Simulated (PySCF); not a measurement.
**Finite-field polarisability of F⁺ (fluorine, charge +1)**

[He] 2s2 2p4, high-spin 3P determinant. Computed with PySCF 2.14 in def2-TZVPPD (6s4p3d1f, 40 functions), with no relativity, point nucleus. Frozen: 1s2. Energy changes in a uniform field (μhartree):

| axis | F (au) | HF | MP2 | CCSD | CCSD(T) |
| --- | --- | --- | --- | --- | --- |
| x | 0.011 | -106.688 | -108.619 | -108.459 | -108.713 |
| x | 0.022 | -426.804 | -434.541 | -433.900 | -434.917 |
| y | 0.011 | -93.957 | -98.165 | -98.698 | -99.122 |
| y | 0.022 | -375.977 | -392.842 | -394.981 | -396.681 |

By symmetry the remaining axis equals x.

Q: Derive α along x at CCSD(T) from the two fields.

A: With ΔE = −αF²/2 − γF⁴/24, α = −(16 ΔE(F) − ΔE(2F))/(6F²) = 1.797 bohr³.

Q: And the mean polarisability at each level?

A: The components xx, yy, zz at CCSD(T) are 1.797, 1.638, 1.797, the third axis being equal by symmetry to one of the two computed. Means: HF 1.693, MP2 1.738, CCSD 1.739, CCSD(T) 1.744 bohr³.
